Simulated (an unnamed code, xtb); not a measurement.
Final energies of H3S2Si (charge -1), multiplicity 1 in kcal/mol relative to the start "[S-][SiH2]S", each level at its own relaxed geometry (xtb for GFN2-xTB, else the unnamed code in def2-TZVPD; correlated levels with the program's default frozen cores; the unnamed code runs restricted). A star marks a level that ends at another structure (bonds, symmetry or shape) than MP2. A few starts can't show that the lowest structure is among them.

Each isomer stands in the conformation that its start led to.

MP2 started from a stationary point reached with PBE-D3(BJ)/def2-TZVPD, and so inherits that basin.

The structure taken as zero, at frozen-core MP2/def2-TZVPD:

```xyz
6

Si    -0.5576    -0.0785    -0.0246
S     -2.1294     1.1971    -0.0646
S      1.3813     0.9947     0.0765
H     -0.4623    -1.0206     1.1367
H     -0.3654    -0.9748    -1.2098
H      2.1334    -0.1179     0.0858
```
Charge -1, spin multiplicity 1.

```tsv
start	ends at MP2 as	GFN2-xTB	PBE-D3(BJ)	MP2
[SiH2-]SS	same bonds (C1)	-1.8*	45.7*	58.2
[SiH3]S[S-]	same bonds (Cs)	18.1*	30.6	33.5
S[SiH-]S	same bonds (Cs)	45.4	22.1	28.7
[S-][SiH2]S	same bonds (Cs)	0.0	0.0	0.0
```

* [SiH2-]SS, GFN2-xTB: [S-][SiH2]S (Cs); the bonds of the zero, against which: another conformation, H–S–Si–S torsions 1° against 180°.
* [SiH2-]SS, PBE-D3(BJ): same bonds (C1); against MP2: S–S 2.27 against 2.11 Å; S–Si 2.13 against 2.21 Å; sorted bond angles differing by up to 9°.
* [SiH3]S[S-], GFN2-xTB: formed Si–S (bonds: 3 H–Si, 1 S–S, 2 S–Si) (Cs).
